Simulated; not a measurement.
Total energies of `c1ccc(-c2ccc(-c3ccc(-c4ccc(-c5ccc(-c6ccc(-c7ccc(-c8ccc(-c9ccc(-c%10ccccc%10)cc9)cc8)cc7)cc6)cc5)cc4)cc3)cc2)cc1` from the program at PBE0-D4/def2-TZVP, gas phase (1 Eh = 27.2114 eV = 2625.5 kJ/mol). The reference geometry is relaxed at r2SCAN-D4/def2-SVP.

```csv
state,geometry,energy (Eh)
charge 0 singlet,reference,-2309.91786
charge 1 doublet,reference,-2309.67535
charge -1 doublet,reference,-2309.96186
free C atom (triplet),–,-37.80537
free H atom (doublet),–,-0.50104
```

Single mean-field runs in def2-TZVP are fitted with def2-universal-jkfit.

(1) Work out the vertical ionisation energy to the doublet.

(2) Work out the vertical electron affinity, to the doublet.

(3) Give the fundamental gap IE − EA, the Mulliken electronegativity (IE + EA)/2 and the hardness (IE − EA)/2.

(4) What is the binding energy per atom against free atoms?

(1) E(charge 1 doublet) − E(charge 0 singlet) = -2309.67535 − (-2309.91786) = 0.24251 Eh = 6.60 eV. For comparison, −ε of the highest occupied level is 5.85 eV at this level, 0.75 eV less.

(2) E(charge 0 singlet) − E(charge -1 doublet) = -2309.91786 − (-2309.96186) = 0.04400 Eh = 1.20 eV. The basis lacks diffuse functions, which makes affinities too small.

(3) From the values in Eh: IE − EA = 0.24251 − 0.04400 = 0.19851 Eh = 5.40 eV; (IE + EA)/2 = 3.90 eV; (IE − EA)/2 = 2.70 eV. The HOMO–LUMO gap of the same run is 4.01 eV, 1.39 eV smaller than the fundamental gap.

(4) Atoms: 60 × (-37.80537) + 42 × (-0.50104) = -2289.36588 Eh. Binding: -2289.36588 − (-2309.91786) = 20.55198 Eh = 559.25 eV, or 5.48 eV for each of 102 atoms (no zero-point energy, no counterpoise term).

Timing: 3 timed runs behind this (PBE0-D4/def2-TZVP single point; inputs of 102 atoms) took 17 to 38 s of wall time each, on one NVIDIA H100 GPU, with 11 threads of AMD EPYC 7R13. Launch command: `dft run in.yaml --threads 11 --pin off --events-out ev --progress --plain --max-ram 166912MiB --backend cuda --devices 0, --max-vram 75GiB`. The hosts were shared, and the program was a development build.
